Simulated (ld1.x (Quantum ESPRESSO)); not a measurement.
## Pseudopotential generation for Am (Z = 95): ultrasoft, LDA (PZ), scalar-relativistic.

ld1.x (Quantum ESPRESSO) 7.5 input, shortened:

```
&input
   title='Am', zed=95., rel=1, dft='PZ', iswitch=3,
   config='[Rn] 5f7 6d0 7s1 7p1'
 /
 &inputp
   pseudotype=3, tm=.true., lloc=-1, rcloc=2.00,
   nlcc=.true., new_core_ps=.true., rcore=1.80
 /
8
6S  1  0   2.00   0.00  2.05  2.50  0.0
7S  2  0   1.00   0.00  2.05  2.50  0.0
6P  2  1   6.00   0.00  2.40  2.50  0.0
7P  3  1   1.00   0.00  2.40  2.50  0.0
6D  3  2   0.00   0.00  2.30  2.50  0.0
6D  3  2   0.00   1.00  2.30  2.50  0.0
5F  4  3   7.00   0.00  1.30  1.75  0.0
5F  4  3   0.00   2.15  1.30  1.75  0.0
 &test
   configts(1)='5f7 6s2 6p6 6d0 7s1 7p1'
 /
```

Poles of the logarithmic derivatives, all-electron (AE) and pseudo (PS). s: poles at -3.8, 3.7 (AE) and -3.8, 2.3 (PS) Ry. p: poles at -1.4 (AE) and -1.6, -0.8 (PS) Ry. d: poles at 1.4 (AE) and 1.4 (PS) Ry. f: poles at -0.2 (AE) and -0.2, 4.8 (PS) Ry. Test radius 2.69 bohr.

* Configuration tests: test run stopped at test 5 of 9 (negative rho)
* Lowest eigenvalue of the overlap operator: -0.02 (s channel); it is negative, so in a basis up to 400 Ry S is not positive definite and the file is unfit for use

An occupied level of the Bessel-basis test differs from the generator's by 0.51 Ry, so cutoffs and ghosts were not judged. Its overlap operator is not positive definite in a basis up to 400 Ry (lowest eigenvalue s -0.02), so the file is unfit for use: the generalised eigenproblem breaks down once the basis is large enough, and its test numbers describe a broken file. The potential misses its own reference levels by up to 1.1 eV, so it is not fit for use.

Run time: the calculation behind this took 3 s of wall time on one thread (processor not recorded).
